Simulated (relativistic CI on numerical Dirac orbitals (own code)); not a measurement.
# Sensitivity of the levels of Th⁴⁴⁺ to α and to the nuclear radius

Computed by Dirac-Coulomb-Breit CI, separate exchange-only KLI orbitals for each configuration, derivatives by finite differences, unscaled Slater integrals, QED left out (own radial code, finite nucleus).

CI space (outside the closed core [Ar] 3d10): 4s2.4p6.4d10, 4s2.4p6.4d9.4f, 4s2.4p5.4d10.4f, 4s.4p6.4d10.4f, 4s2.4p6.4d9.5s, 4s2.4p6.4d9.5p. Double excitations out of closed p, d and f shells are left out; levels of such configurations are missing from the list, as are those of other unlisted configurations, and high levels can miss mixing partners.

With x = (α/α₀)² − 1 an excitation energy changes as ω = ω₀ + qx; K = 2q/ω₀ is the relative enhancement. Terms are leading LS components, so labels can repeat. The field-shift factor is F = δν/δ⟨r²⟩ for the transition from the lowest level.

Lowest level 4s2.4p6.4d10 1S_0.

```
               Level  ω₀ (cm⁻¹)  q (cm⁻¹)        K  F (GHz/fm²)
4s2.4p6.4d9.4f 3P°_0    2166941     11460   0.0106         72.8
4s2.4p6.4d9.4f 3P°_1    2200630     20850    0.019           74
4s2.4p6.4d9.4f 3H°_5    2243402      8786  0.00783           74
4s2.4p6.4d9.4f 3D°_2    2250687     17070   0.0152         74.3
4s2.4p6.4d9.4f 3F°_3    2281203     13220   0.0116         74.2
4s2.4p6.4d9.4f 3G°_4    2288502     10970  0.00959         74.7
4s2.4p6.4d9.4f 3H°_6    2331166    110600   0.0949         82.8
4s2.4p6.4d9.4f 1D°_2    2342523    112100   0.0957         82.7
4s2.4p6.4d9.4f 3F°_4    2385677    113000   0.0947         82.9
4s2.4p6.4d9.4f 3G°_5    2404814    112100   0.0932         84.1
4s2.4p6.4d9.4f 3D°_3    2413345    112200    0.093         84.1
4s2.4p6.4d9.4f 3D°_1    2468492    200900    0.163         88.9
4s2.4p6.4d9.4f 3H°_4    2619600    400200    0.306          100
4s2.4p6.4d9.4f 3F°_2    2641181    407000    0.308          101
4s2.4p6.4d9.4f 3G°_3    2697905    405300      0.3          102
4s2.4p6.4d9.4f 3D°_2    2712920    498200    0.367          109
4s2.4p6.4d9.4f 3H°_5    2744507    504000    0.367          110
4s2.4p6.4d9.4f 3F°_3    2776683    503700    0.363          110
4s2.4p6.4d9.4f 3G°_4    2786685    506300    0.363          110
4s2.4p6.4d9.4f 1P°_1    3033941    316600    0.209          103
4s2.4p5.4d10.4f 3D_1    4639981    518500    0.224          149
4s2.4p5.4d10.4f 3D_2    4690162    531400    0.227          150
4s2.4p5.4d10.4f 3G_4    4690706    518600    0.221          150
```

At this charge energies of transitions that change n are usually good to better than 1 %, and those within a shell (Δn = 0) to a few per cent.
